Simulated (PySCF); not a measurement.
## The third ionisation energy along the 6p block

All values are computed (PySCF 2.14, energy differences of UHF-based or UKS calculations, no spin-orbit coupling). Values in eV. The last column holds reference values (NIST; (s) semi-empirical, (t) theoretical, else measured). Unmarked ones compare directly (S terms, centres of terms, or small fine structure); those marked * lie between the lowest fine-structure levels and include a spin-orbit shift.

```tsv
element	configurations	LDA	PBE0	r2SCAN	MP2 (valence)	SCS-MP2 (valence)	SCS-MP2 (valence and next inner shell)	reference
Tl (x2c-QZVPPall, spin-free X2C)	[Xe] 4f14 5d10 6s1 → [Xe] 4f14 5d10	30.749	29.954	30.169	n/a	n/a	29.608	29.852
Pb (x2c-QZVPPall, spin-free X2C)	[Xe] 4f14 5d10 6s2 → [Xe] 4f14 5d10 6s1	32.596	31.752	31.882	30.368	30.486	31.865	31.937
Bi (x2c-QZVPPall, spin-free X2C)	[Xe] 4f14 5d10 6s2 6p1 → [Xe] 4f14 5d10 6s2	23.928	23.696	23.761	23.308	23.300	23.486	25.571 *
Po (x2c-QZVPPall, spin-free X2C)	[Xe] 4f14 5d10 6s2 6p2 → [Xe] 4f14 5d10 6s2 6p1	26.397	26.206	26.289	25.940	25.883	26.074	27.3 ± 0.7 (s) *
At (x2c-QZVPPall, spin-free X2C)	[Xe] 4f14 5d10 6s2 6p3 → [Xe] 4f14 5d10 6s2 6p2	28.863	28.744	28.875	28.637	28.525	28.723	26.58 ± 0.05 (s) *
Rn (x2c-QZVPPall, spin-free X2C)	[Xe] 4f14 5d10 6s2 6p4 → [Xe] 4f14 5d10 6s2 6p3	29.065	28.690	28.604	28.270	28.356	28.516	29.4 ± 1 (s) *
```

For Po, At, Rn a determinant mixes LS terms or the coupling is close to jj, so these rows are model values.

"Valence" correlates the outer s and p shells and, in groups 3 to 12 and the f block, the outer d or f shell, open or full, or the next shell where the ion has no valence electron left; the wider scheme adds the next inner shell.
